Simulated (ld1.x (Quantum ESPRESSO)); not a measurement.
**Transferability test, ultrasoft potential for barium (Ba)**

* Element: Ba
* Generator: ld1.x (Quantum ESPRESSO) 7.5
* Type: ultrasoft
* Functional: LDA (PZ)
* Relativity: fully relativistic
* Frozen core: [Kr] 4d10
* Valence charge: 10
* Reference configuration: 5s2 5p6 5d0 6s2 6p0
* Partial waves: 5s (bound): rcut 2.30, rcutus 2.90 bohr; 6s (bound): rcut 2.30, rcutus 2.90 bohr; 5p (bound): rcut 2.95, rcutus 3.80 bohr; 6p (bound, empty): rcut 2.95, rcutus 3.80 bohr; 5d (bound, empty): rcut 3.10, rcutus 4.20 bohr; 5d channel at 0.55 Ry: rcut 3.10, rcutus 4.20 bohr; 4f channel at 0.25 Ry: rcut 3.80, rcutus 4.85 bohr
* Local potential: all-electron potential smoothed inside 3.55 bohr (lloc = -2)
* Core correction: none
* Augmentation charge: PSQ, inside the norm-conserving radii

Open shells are filled in proportion to 2j + 1 (rel_dist='average').

Energies are relative to the spin-unpolarised reference configuration 5s2 5p6 5d0 6s2 6p0; without spin polarisation the order of configurations can differ from experiment. Not all tests gave a result: test run stopped at test 5 of 7 (negative rho), 1 before it not solved. Left out of the table: 5s2 5p6 5d0 6s0 6p0 (solver errors, printed error -389 eV). The frozen-core shift is the all-electron ΔE with the core orbitals held at their reference shape minus the fully relaxed ΔE.

```
  valence configuration  charge  ΔE all-electron (eV)  error AE − PS (meV)  frozen-core shift (meV)
    5s2 5p6 5d0 6s1 6p0      +1                 5.542                 +0.2                      0.0
  5s2 5p6 5d0 6s1.5 6p0    +0.5                 2.211                 +0.1                      0.0
5s2 5p6 5d0.5 6s1.5 6p0       0                 0.644                 -1.1                      0.0
```

Levels in the configuration 5s2 5p6 5d0 6s1 6p0:

```csv
level,all-electron (eV),pseudo (eV)
5s j=1/2,-39.496,-39.483
5p j=1/2,-25.964,-25.956
5p j=3/2,-23.830,-23.822
6s j=1/2,-7.822,-7.822
```

Time and hardware: the run behind this took 3.8 s of wall time on one thread (processor not recorded).
